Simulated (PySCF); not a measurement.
Run times: darmstadtium in even-tempered 16s13p7d4f3g

Measured wall times of calculations with PySCF 2.14 in an uncontracted even-tempered set (16 s from 37 bohr⁻², ratio 2.5; 13 p from 48 bohr⁻², ratio 2.5; 7 d from 48 bohr⁻², ratio 2.5; 4 f from 170 bohr⁻², ratio 2.7; 3 g from 250 bohr⁻², ratio 2.7), with scalar relativity by spin-free X2C-1e, run from one Python driver. Hardware: 1 thread of Intel(R) Xeon(R) 6975P-C on a shared host, 1.3 GiB allowed. The two-electron integrals over 145 functions were computed once and kept in memory (0.75 CPU seconds with the set-up); the times below exclude them. Kohn-Sham runs start from converged Hartree-Fock orbitals.

Launch command (the driver calls PySCF for each step listed in the task file):

```bash
OMP_NUM_THREADS=1 python atomrun3.py TASK.json OUT
```

```json
{"species": "Ds⁹⁰⁺ [Ar] 3d2", "step": "UHF with spin-orbit constants", "iterations": "4", "wall time (s)": "17"}
{"species": "Ds⁹⁰⁺ [Ar] 3d2", "step": "LDA", "iterations": "4", "wall time (s)": "0.9"}
{"species": "Ds⁹⁰⁺ [Ar] 3d2", "step": "PBE", "iterations": "4", "wall time (s)": "1.3"}
{"species": "Ds⁹⁰⁺ [Ar] 3d2", "step": "PBE0", "iterations": "4", "wall time (s)": "2.5"}
{"species": "Ds⁹⁰⁺ [Ar] 3d2", "step": "r2SCAN", "iterations": "4", "wall time (s)": "2.8"}
{"species": "Ds⁹⁰⁺ [Ar] 3d2", "step": "PW91", "iterations": "4", "wall time (s)": "1.3"}
{"species": "Ds⁹⁰⁺ [Ar] 3d2", "step": "TPSSh", "iterations": "4", "wall time (s)": "4.2"}
{"species": "Ds⁹⁰⁺ [Ar] 3d2", "step": "MP2 (10 electrons)", "iterations": "", "wall time (s)": "1.5"}
{"species": "Ds⁹¹⁺ [Ar] 3d1", "step": "UHF with spin-orbit constants", "iterations": "4", "wall time (s)": "17"}
{"species": "Ds⁹¹⁺ [Ar] 3d1", "step": "LDA", "iterations": "4", "wall time (s)": "1"}
{"species": "Ds⁹¹⁺ [Ar] 3d1", "step": "PBE", "iterations": "4", "wall time (s)": "1.4"}
{"species": "Ds⁹¹⁺ [Ar] 3d1", "step": "PBE0", "iterations": "4", "wall time (s)": "2.5"}
{"species": "Ds⁹¹⁺ [Ar] 3d1", "step": "r2SCAN", "iterations": "4", "wall time (s)": "2.9"}
{"species": "Ds⁹¹⁺ [Ar] 3d1", "step": "PW91", "iterations": "4", "wall time (s)": "1.3"}
{"species": "Ds⁹¹⁺ [Ar] 3d1", "step": "MP2 (9 electrons)", "iterations": "", "wall time (s)": "1.3"}
```

(1) Roughly how long does TPSSh take for Ds⁹¹⁺ [Ar] 3d1 here?

Peak memory of the process: 1.2 GiB. Times on a shared host vary from run to run.

Results:

(1) About 4.2 s.
